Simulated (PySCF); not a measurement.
Finite-field polarisability of Al+ (aluminium, charge +1)

[Ne] 3s2, closed-shell 1S. Computed with PySCF 2.14 in aug-cc-pV(D+d)Z (5s4p3d, 32 functions), with no relativity, point nucleus. Frozen: [Ne]. Energy changes in a uniform field (μhartree):

```tsv
axis	F (au)	HF	MP2	CCSD	CCSD(T)
x	0.0028	-103.325	-98.602	-96.741	-96.741
x	0.0056	-413.400	-394.506	-387.042	-387.042
```

Q: Derive α along x at CCSD(T) from the two fields.

A: With ΔE = −αF²/2 − γF⁴/24, α = −(16 ΔE(F) − ΔE(2F))/(6F²) = 24.68 bohr³.

Q: And the mean polarisability at each level?

A: HF 26.36, MP2 25.15, CCSD 24.68, CCSD(T) 24.68 bohr³.
